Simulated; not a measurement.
Reactions of `CC(F)(F)CF`.

Gas-phase electronic energies from the program, PBE0-D4/def2-TZVP geometries. CCSD(T)/CBS adds triple-zeta CCSD(T) − MP2 to the extrapolated MP2 energy (def2 sets, frozen cores). This one scheme is used for every species. Functionals use def2-TZVPP. def2 core potentials past Kr. For Ge, Se, Sn outer-core shells are correlated without core-valence functions, which leaves a few kJ/mol of doubt a bond. Scalar relativity is left out up to krypton. Each species was taken in one conformer, which may not be the lowest.

```
                                                                reaction  CCSD(T)/CBS(def2) (kJ/mol)
              `CC(F)(F)CF` + `C[NH][GeH3]` → `C[N](C)[GeH3]` + `FCC(F)F`                          57
             `CC(F)(F)CF` + `[SH][GeH3]` → `F[CH2][GeH2][SH]` + `CC(F)F`                           ?
                `CC(F)(F)CF` + `O[SiH](O)O` → `O[Si](O)(O)CF` + `CC(F)F`                          -3
`CC(F)(F)CF` + `C[O][SnH]([OH])[Cl]` → `C[O][SnH]([Cl])[O]C` + `FCC(F)F`                          88
                            `CC(F)(F)CF` + H₂Se → `CC(F)(F)[SeH]` + `CF`                          36
```

Fill in the missing values. (Estimate.)

The calculation gave: `CC(F)(F)CF` + `[SH][GeH3]` → `F[CH2][GeH2][SH]` + `CC(F)F`: +7.1 kJ/mol.

Largest T1 diagnostic: 0.013, for `C[O][SnH]([Cl])[O]C`.

Wall-clock times of runs on species here (3 to 13 atoms): PBE0-D4/def2-TZVPP single point (14 runs), 0.55 to 7.5 s each on 2 to 4 threads, plus one NVIDIA H100 GPU for one of the runs; PBE0-D4/def2-TZVP vibrational analysis (10 runs), 4.5 s to 3.4 min each on 2 to 4 threads. They ran on various AMD EPYC, Arm Neoverse and Intel Xeon processors (where recorded). Some hosts and some GPUs were shared with other jobs. The program was a development build.
